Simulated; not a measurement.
Total energies of the cluster In3N4⁻ (the lowest singlet isomer of a short search) from the program at PBE0-D4/def2-TZVPD, gas phase (1 Eh = 27.2114 eV = 2625.5 kJ/mol). The reference geometry is relaxed at B3LYP-D4/def2-SVPD.

```xyz
7

In    2.488    0.885   -0.346
In   -2.002    1.734    0.290
In   -0.485   -2.618    0.066
N     0.000    0.000   -0.002
N    -1.241   -0.441    0.172
N     0.998   -0.864   -0.145
N     0.242    1.305   -0.034
```

```json
{"state": "charge -1 singlet", "geometry": "reference", "energy (Eh)": "-789.32326"}
{"state": "charge 0 doublet", "geometry": "reference", "energy (Eh)": "-789.21575"}
{"state": "charge -1 triplet", "geometry": "relaxed at B3LYP-D4/def2-SVPD", "energy (Eh)": "-789.25425"}
{"state": "charge -1 quintet", "geometry": "relaxed at B3LYP-D4/def2-SVPD", "energy (Eh)": "-789.16268"}
```

In the def2 sets In takes a core potential; there is no spin–orbit coupling.

(1) Work out the vertical ionisation energy to the doublet.

(2) Which of the charge -1 states is lowest, and how far above it are the others?

(1) E(charge 0 doublet) − E(charge -1 singlet) = -789.21575 − (-789.32326) = 0.10751 Eh = 2.93 eV. For comparison, −ε of the highest occupied level is 1.62 eV at this level, 1.31 eV less.

(2) The singlet. triplet: -789.25425 − (-789.32326) = 0.06901 Eh = 181.2 kJ/mol; quintet: -789.16268 − (-789.32326) = 0.16058 Eh = 421.6 kJ/mol. The triplet differs in its bonds from the reference.

At PBE0-D4/def2-TZVPD the highest occupied level of the charge -1 triplet lies above zero (up to 0.32 eV). The electron is either unbound and held by the finite basis, or the level is raised by self-interaction error. At PBE0-D4/def2-TZVPD the highest occupied level of the charge -1 quintet lies above zero (up to 0.52 eV).

The structure comes from a short search, and lower isomers may exist.

Time and hardware: 4 timed runs behind this (PBE0-D4/def2-TZVPD single point; inputs of 7 atoms) needed 12 to 62 s of wall time each, on 4 threads of Arm Neoverse V2. Launch command: `dft run in.yaml --threads 4 --pin off --events-out ev --progress --plain --max-ram 8704MiB`. The hosts were shared, so the times are rough. The program was a development build.
